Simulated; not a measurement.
C₂H₉InOSi, SMILES `C[CH2][InH][O][SiH3]`. Charge 0, multiplicity 1. In: def2 effective core potential.

```csv
atom,x (Å),y (Å),z (Å)
C1,1.515,-0.592,0.378
C2,0.825,-0.166,1.666
In3,-1.151,0.628,1.372
O4,-1.664,0.642,-0.565
Si5,-1.194,0.278,-2.066
H6,0.959,-1.373,-0.145
H7,2.517,-0.986,0.581
H8,1.628,0.239,-0.321
H9,1.400,0.602,2.191
H10,0.731,-1.002,2.364
H11,-2.452,1.264,2.278
H12,-2.266,0.615,-3.045
H13,0.036,1.028,-2.468
H14,-0.883,-1.177,-2.221
```

Question: List the harmonic frequencies (cm⁻¹, unscaled) at PBE0-D4/def2-TZVP. (Estimate.)

Answer: Computed: 29, 63, 80, 95, 106, 217, 247, 380, 401, 488, 495, 639, 730, 730, 944, 956, 959, 971, 997, 1026, 1049, 1205, 1254, 1412, 1450, 1490, 1496, 1855, 2163, 2171, 2198, 3039, 3056, 3094, 3104, 3126.

Question: Is this a minimum?

Answer: Yes, all 36 modes are real.

Question: Give the ideal-gas thermochemistry at 298.15 K and 1 bar (rigid rotor, harmonic oscillator; point group Cs, symmetry number 1).

Answer: Zero-point energy 261.5 kJ/mol; H(298) − E = 289.0 kJ/mol; entropy 420.4 J/(mol·K), of which translation 174.4, rotation 120.8, vibration 125.2; G(298) − E = 163.7 kJ/mol. Modes under 100 cm⁻¹ are hindered rotations or soft bends, so the harmonic entropy is rough.

Wall times of runs on this molecule (14 atoms): PBE0-D4/def2-TZVP relaxation, 44 s; PBE0-D4/def2-TZVP vibrational analysis, 1.9 min. They ran on one NVIDIA H100 GPU, with 2 threads of AMD EPYC 7R13. The hosts and some GPUs were shared, so the times are rough. The program was a development build.
